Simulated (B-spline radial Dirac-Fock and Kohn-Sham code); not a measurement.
## Cm⁺: non-radiative channels of the 4p1/2 vacancy

System: the Cm⁺ ion in the configuration [Rn] 5f7 7s1 7p1 (an excited configuration).

The run's input, task.json:

```json
{"items": [{
  "Z": 96,
  "q": 1,
  "cfg": [[1, 0, 2], [2, 0, 2], [2, 1, 6], [3, 0, 2], [3, 1, 6], [3, 2, 10], [4, 0, 2], [4, 1, 6], [4, 2, 10], [4, 3, 14], [5, 0, 2], [5, 1, 6], [5, 2, 10], [5, 3, 7], [6, 0, 2], [6, 1, 6], [7, 0, 1], [7, 1, 1]],
  "A": 247,
  "rrms": 5.8153,
  "do": ["binding", "quiet", "decay"],
  "holes": ["K", "L1", "L2", "L3", "M1", "M2", "M3", "M4", "M5", "N1", "N2", "N3", "N4", "N5", "N6", "N7"]
}]}
```

Run with: `python xray_run.py task.json out`

Method: a relativistic independent-particle model: LDA orbitals of the hole state, radiative multipoles to third order, Auger rates from the Coulomb interaction with a continuum orbital, Dirac-Fock energies. Computed with a radial atomic solver. Kinetic energies are configuration averages from the vacuum level; the two-hole energies are estimated from single-hole states.

| transition | kinetic energy (eV) | width (meV) | share (%) |
| --- | --- | --- | --- |
| N2-N3O3 | 13.18 | 387 | 3.1 |
| N2-N4N6 | 42.82 | 741 | 5.9 |
| N2-N4N7 | 53.26 | 2200 | 17.6 |
| N2-N5N6 | 93.40 | 825 | 6.6 |
| N2-N5N7 | 110.0 | 233 | 1.9 |
| N2-N3O4 | 126.8 | 252 | 2.0 |
| N2-N3O5 | 138.4 | 368 | 2.9 |
| N2-N4O1 | 151.7 | 737 | 5.9 |
| N2-N4O2 | 227.8 | 607 | 4.9 |
| N2-N5O2 | 280.9 | 496 | 4.0 |
| N2-N4O3 | 301.8 | 694 | 5.6 |
| N2-N4O4 | 416.5 | 373 | 3.0 |
| N2-N4O5 | 427.3 | 529 | 4.2 |
| N2-N6O2 | 663.6 | 416 | 3.3 |
| N2-N7O2 | 677.3 | 634 | 5.1 |
| N2-N7O4 | 865.9 | 283 | 2.3 |

Coster-Kronig rates are the weakest part of this model and often come out 1.5 to 2.5 times too large. Super-Coster-Kronig decay this fast strains the one-particle picture, and such widths tend to come out too large. The listed channels hold 78 % of the non-radiative rate. Summed by principal shells, of 12.5 eV in all: NNO 55.4 %, NNN 34.0 %, NNP 5.9 %, NOO 3.7 %, NOP 0.7 %, NNQ 0.2 %.
